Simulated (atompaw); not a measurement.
Building the PAW (atompaw) potential for Ta (LDA (PW92), scalar-relativistic).

atompaw 4.2.0.5 input, output lines left out:

```
Ta 73
LDA-PW scalarrelativistic loggrid 2001 logderivrange -2 5 176
6 6 5 4 0 0
6 0 1.5
6 1 0
5 2 3.5
0 0 0
c
c
c
c
c
v
c
c
c
c
v
c
c
v
c
2
3.00 2.45 2.40 2.25
y
0.7
n
y
0.4
n
y
1.4
n
custom rrkj gramschmidtortho sinc
3 0.5 troulliermartins
3.00
3.00
3.00
3.00
3.00
3.00
```

**Question.** Estimate the cutoffs (Ry, on a coarse ladder) from which the occupation-weighted sum of valence levels, in a spherical-Bessel basis at the reference potential, stays within 10 and 1 mRy of its value at 400 Ry.

**Answer.** 10 Ry and 15 Ry.

**Question.** Does the potential have ghost states?

**Answer.** Ghost states, extra bound levels that the all-electron valence spectrum of the same l lacks: s at -86.4 eV, p at -27.6 eV. A true bound ghost makes a file unfit for plane-wave use.

**Question.** Is the overlap operator S = 1 + Σ q|β⟩⟨β| positive definite (Bessel basis up to 400 Ry)?

**Answer.** Yes: its lowest eigenvalue is 0.18 (s channel).

**Question.** Which valence shell sets the plane-wave cutoff?

**Answer.** 5d: its level needs 12 Ry to come within 1 mRy, against 6 Ry for 6s.

Run time: the atompaw run behind this took 34 s of wall time on one thread (processor not recorded).
